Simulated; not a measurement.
Species: the bismuth ion Bi3+. Configuration: [Hg]. All-electron calculation, scalar-relativistic Kohn-Sham, LDA (Slater exchange, Perdew-Wang correlation), spin-polarised, spherical densities, point nucleus. Program: a radial shooting solver on a logarithmic mesh with Libxc functionals.

Normalised radial functions P(r) = r R(r), r in bohr:

r               6s       6p
0.0006044   0.0275   0.0005
0.0009461   0.0379   0.0010
0.001493    0.0516   0.0022
0.002336    0.0675   0.0045
0.003657    0.0835   0.0092
0.005769    0.0938   0.0188
0.00903     0.0860   0.0363
0.01413     0.0441   0.0648
0.0223     -0.0412   0.1013
0.0349     -0.1300   0.1190
0.05463    -0.1155   0.0650
0.08619     0.0787  -0.0848
0.1349      0.1992  -0.1619
0.2111     -0.0947   0.0547
0.3331     -0.2570   0.2329
0.5214      0.2726  -0.1330
0.8161      0.3067  -0.3564
1.288      -0.5352   0.2104
2.015      -0.8128   0.7344
3.154      -0.3464   0.5286
4.977      -0.0379   0.1141
7.79       -0.0007   0.0053

6s: eigenvalue -40.476 eV, 5 radial nodes at r = 0.0183, 0.0740, 0.190, 0.428, 0.981 bohr, <r> = 2.01 bohr, 90 % of the charge inside 2.87 bohr. 6p (empty): eigenvalue -27.977 eV, 4 radial nodes at r = 0.0681, 0.195, 0.463, 1.13 bohr, <r> = 2.46 bohr, 90 % of the charge inside 3.52 bohr.

Time and hardware: the calculation behind this took 0.43 s of wall time on one thread (processor not recorded).
